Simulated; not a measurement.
All-electron atom: Rn I in [Hg] 6p5 6f1 (not the ground configuration). All-electron calculation, scalar-relativistic Kohn-Sham, r2SCAN, spin-polarised, spherical densities, finite nucleus; open shells are filled with parallel spins first (spin-orbit coupling, left out, can overturn this in heavy ions); meta-GGA in the generalised Kohn-Sham scheme; Fermi nuclear charge, rms radius 5.6915 fm. Program: a radial shooting solver on a logarithmic mesh with Libxc functionals.

Normalised radial functions P(r) = r R(r), r in bohr:

r           6s up
0.001028   0.0466
0.001829   0.0670
0.003227   0.0891
0.005695   0.1023
0.01013    0.0808
0.01788   -0.0071
0.03155   -0.1333
0.05612   -0.1004
0.09904    0.1800
0.1748     0.0302
0.3109    -0.2822
0.5487     0.4150
0.9683    -0.1433
1.723     -0.8677
3.04      -0.3170
5.364     -0.0171
9.543     0.0000
16.84     0.0000
29.72     0.0000
52.87      0.0000
93.3       0.0000

6s up: eigenvalue -30.699 eV, 5 radial nodes at r = 0.0173, 0.0702, 0.180, 0.402, 0.907 bohr, <r> = 1.85 bohr, 90 % of the charge inside 2.67 bohr.

Cost: the run behind this needed 0.44 s on one thread (processor not recorded).
